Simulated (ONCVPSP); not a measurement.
# Cutoff test, Ag, ONCV

| Item | Value |
| --- | --- |
| Element | silver |
| Generator | ONCVPSP 4.0.1 |
| Type | optimised norm-conserving Vanderbilt (ONCV) |
| Functional | PBE |
| Relativity | scalar-relativistic |
| Frozen core | [Kr] |
| Valence charge | 11 |
| Reference configuration | 4d10 5p1 |
| Partial waves | s scattering state at 0.26 Ha: rc 3.75 bohr, ncon 4, nbas 7, qcut 1.4 1/bohr, 2 projectors, debl 1.9 Ha; 5p: rc 3.55 bohr, ncon 4, nbas 8, qcut 2.5 1/bohr, 1 projector; 4d: rc 1.50 bohr, ncon 5, nbas 10, qcut 9 1/bohr, local; f scattering state at 0.07 Ha: rc 3.55 bohr, ncon 5, nbas 9, qcut 2.9 1/bohr, 2 projectors, debl 3.4 Ha |
| Local potential | the d channel |
| Core correction | polynomial model core, fcfact 0.6 |

In the s channel the program set the typed energies aside and used -0.212, 1.688 Ha.

Problem. For each optimised wave give the share of its norm inside rc, the residual kinetic energy above qcut (Ha) and the cutoffs (Ha) for errors of 10, 1, 0.1 and 0.01 mHa per electron.

Solution.

```csv
wave,norm inside rc,residual KE,10 mHa,1 mHa,0.1 mHa,0.01 mHa
s projector 1,0.766,1.7e-03,0.4,1.9,7.7,9.5
s projector 2,0.239,6.9e-01,4.9,10.8,13.2,16.4
5p,0.323,3.3e-05,0.6,1.0,2.2,8.4
4d,0.651,1.6e-05,24.9,31.4,36.6,45.5
f projector 1,0.001,8.1e-07,0.2,0.4,0.8,2.3
f projector 2,0.285,1.5e-01,28.9,33.2,36.0,44.3
```

The occupied waves need 31 Ha and 37 Ha for 1 and 0.1 mHa. Rows with under 1 % of the norm inside rc give no meaningful cutoff. Note: ghosts flagged at negative energy: s at -46.6 eV, p at -36.9 eV (a further GHOST(-) flag falls on a real empty level of the atom); no localised positive-energy state flagged. A true bound ghost makes a file unfit for plane-wave use. 2 of 4 tests not solved or not reliable.

The ONCVPSP run behind this took 3.6 s of wall time on one thread (processor not recorded).
